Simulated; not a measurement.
Pu69+, 25 electrons, occupied as [Ar] 3d5 4d2 (not the ground configuration). Method: Dirac Kohn-Sham, PBEsol, spin-unpolarised, spherical densities, finite nucleus; open shells fill j = l - 1/2 first; Fermi nuclear charge, rms radius 5.8948 fm; computed with a radial shooting solver on a logarithmic mesh with Libxc functionals.

Radial electron density D(r) = 4 pi r^2 rho(r):

```
   r/bohr * D(r) (the largest magnitude, 172, reaches the edge; | marks zero)
 0.000534 |   *
0.0006734 |    *
0.0008561 |      *
  0.00108 |        *
 0.001362 |           *
 0.001717 |               *
 0.002183 |                    *
 0.002753 |                         *
 0.003472 |                               *
 0.004378 |                                     *
 0.005566 |                                          *
 0.007019 |                                             *
 0.008852 |                                              *
  0.01125 |                                            *
  0.01419 |                                         *
   0.0179 |                                        *
  0.02257 |                                          *
  0.02869 |                                                *
  0.03618 |                                                      *
  0.04563 |                                                     *
  0.05755 |                                            *
  0.07316 |                                   *
  0.09226 |                                  *
   0.1164 |                                    *
   0.1467 |                              *
   0.1865 |                *
   0.2352 |       *
   0.2967 |   *
   0.3771 |*
   0.4756 *
   0.5998 *
   0.7564 *
```

D(r) has 3 maxima, at r = 0.00844, 0.0398, 0.115 bohr, and minima at 0.0179, 0.0838 bohr, inside which lie 2.11, 11.40 electrons.

Run time: the calculation behind this took 0.09 s of wall time on one thread (processor not recorded).
